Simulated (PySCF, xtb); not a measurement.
Ga(Cl)(OH)2(SH2) (ClGaH4O2S), SMILES S.[OH][Ga]([OH])[Cl] (of its parts, which are bonded in the computed structure), neutral, multiplicity 1.

GFN2-xTB (xtb) at its own geometry gives an orbital gap of 5.19 eV and a dipole moment of 2.01 D.

Geometry optimised at B3LYP-D3(BJ)/def2-SVP. The structure was generated by enumeration; whether it is a known compound was not checked. The values are those of a single conformer.

### Question
What does PBE/def2-TZVP run with PySCF give? (The exact figures need the calculation; the answer reports its results.)

### Answer
gap 5.39 eV (levels -6.85 and -1.46 eV), dipole 2.30 D.
